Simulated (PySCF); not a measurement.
Structure elucidation problem

The spectra below were simulated for a compound C6H7N.

$^{1}$H NMR (400 MHz, computed): δ 8.63 (dt, J = 5.5, 1.4 Hz, 1H), 7.63 (td, J = 8.4, 1.7 Hz, 1H), 7.19 (dd, J = 8.6, 1.0 Hz, 1H), 7.01 (dd, J = 8.2, 5.5 Hz, 1H), 2.66 (s, 3H).

$^{13}$C{$^{1}$H} NMR (computed): δ 163.7 (C), 155.0 (CH), 140.9 (CH), 127.9 (CH), 125.4 (CH), 26.7 (CH3).

PySCF 2.14 calculation with couplings computed with B3LYP/pcJ-1 (spin–dipole term only in couplings to heteroatoms), NMR shieldings at PBE0/pcSseg-1/GIAO and coordinates at the PBE0-D3(BJ)/def2-SVP level; averaged over atoms made equivalent by symmetry, fast rotation or ring inversion, one computed conformer, gas phase, non-relativistic.

Referencing at the same level of theory: $^{1}$H (σ = 31.27 ppm) and $^{13}$C (σ = 184.41 ppm) against TMS.

Task: Choose the structure that fits.
A. N#C[C@@]12CC[C@@H]1C2
B. Cc1ccccn1
C. Cc1cccnc1

Result: B. 

- Rings plus π bonds: 4 (1 ring in the answer).
- 6 carbon signals for 6 carbons: no two carbons are equivalent.
- Carbon types of the structure: 1 × C, 4 × CH, 1 × CH3, which accounts for all hydrogens.
- δC 163.7: substituted aromatic carbon next to a ring nitrogen.
- δC 155.0: aromatic CH next to a ring nitrogen; the adjacent pyridine-type nitrogen withdraws density from it.
- δC 140.9, 127.9, 125.4: aromatic CH.
- δH 8.63: hydrogen on an aromatic CH next to a ring nitrogen; ring current plus the neighbouring ring nitrogen.
- δH 7.63, 7.19, 7.01: hydrogen on an aromatic CH; it sits in the deshielding region of the aromatic ring current.
- The protons at 7.19 and 7.63 share a coupling of 8.6 Hz (vicinal, an ortho-type coupling).
- The protons at 7.63 and 7.01 share a coupling of 8.2 Hz (vicinal, an ortho-type coupling).
- The protons at 7.01 and 8.63 share a coupling of 5.5 Hz (vicinal, an ortho-type coupling).

The others: N#C[C@@]12CC[C@@H]1C2 would give 7 signals for carbon-bound and other non-exchanging H, not 5; Cc1cccnc1 has carbons computed at 156.4, 153.0, 141.1, 137.2, 127.9, 20.3.

Splittings below 1 Hz are ignored in the labels, and close J values are merged. Unscaled 3J(H,H) at this level run about 10 % above measured values. Shifts are as computed. Against solution values, carbons near 30 ppm lie about +2 ppm off and those near 130 ppm about +5 ppm. Of 1211 compounds with measured shifts, 218 miss one by over three times the rms of a fit or turn the order of signals round; such compounds aren't used in these exercises.

Wall times with 14 atoms in the input: PBE0/pcSseg-1 NMR shielding (3 runs), 14 to 20 s each; B3LYP/pcJ-1 indirect spin-spin coupling, 46 s. They ran on one thread of Arm Neoverse V1 (where recorded). The times give a sense of scale, and aren't a controlled comparison. Some hosts were shared, so the times are rough.
